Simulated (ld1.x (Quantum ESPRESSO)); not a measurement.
# Cm: excitation energies, all-electron against RRKJ

- Element: Cm
- Generator: ld1.x (Quantum ESPRESSO) 7.5
- Type: norm-conserving RRKJ (Kleinman–Bylander form)
- Functional: PBE
- Relativity: scalar-relativistic
- Frozen core: [Xe] 4f14 5d10
- Valence charge: 18
- Reference configuration: 5f7 6s2 6p6 6d1 7s1.5 7p0.5
- Partial waves: 6p (bound): rc 2.70 bohr; 6d (bound): rc 3.45 bohr; 5f (bound): rc 1.55 bohr; 6s (bound): rc 1.25 bohr
- Local potential: the s channel
- Core correction: none

Occupied shells without a wave of their own: 7p, 7s. They enter only through the test configuration that unscreens the potential.

Energies are relative to the spin-unpolarised reference configuration 5f7 6s2 6p6 6d1 7s1.5 7p0.5; without spin polarisation the order of configurations can differ from experiment.

Q: Give the all-electron excitation energy and the error of the potential for: 5f7 6s2 6p6 6d1 7s2 7p0; 5f7 6s2 6p6 6d1 7s1 7p0; 5f7 6s2 6p6 6d1 7s0 7p0; 5f7 6s2 6p6 6d2 7s1 7p0; 5f7 6s2 6p6 6d0 7s2 7p0; 5f6 6s2 6p6 6d2 7s1 7p0; 5f7 6s2 6p6 6d1.5 7s1.5 7p0.

A:

| valence configuration | charge | ΔE all-electron (eV) | error AE − PS (meV) |
| --- | --- | --- | --- |
| 5f7 6s2 6p6 6d1 7s2 7p0 | 0 | -1.739 | +28 |
| 5f7 6s2 6p6 6d1 7s1 7p0 | +1 | 5.402 | -108 |
| 5f7 6s2 6p6 6d1 7s0 7p0 | +2 | 18.234 | -318 |
| 5f7 6s2 6p6 6d2 7s1 7p0 | 0 | 0.836 | -64 |
| 5f7 6s2 6p6 6d0 7s2 7p0 | +1 | 3.460 | +15 |
| 5f6 6s2 6p6 6d2 7s1 7p0 | +1 | 12.226 | -83 |
| 5f7 6s2 6p6 6d1.5 7s1.5 7p0 | 0 | -0.465 | -20 |

Levels in the configuration 5f7 6s2 6p6 6d1.5 7s1.5 7p0:

```tsv
level	all-electron (eV)	pseudo (eV)
5f	-6.405	-6.458
6s	-55.635	-55.681
6p	-25.573	-25.614
6d	-1.806	-1.827
7s	-4.387	-4.496
```

The 7p, 7s levels have no wave, so the channel is fitted at the deeper level alone: the likely source of the large errors.

Cost: the run behind this needed 3 s (wall time) on one thread (processor not recorded).
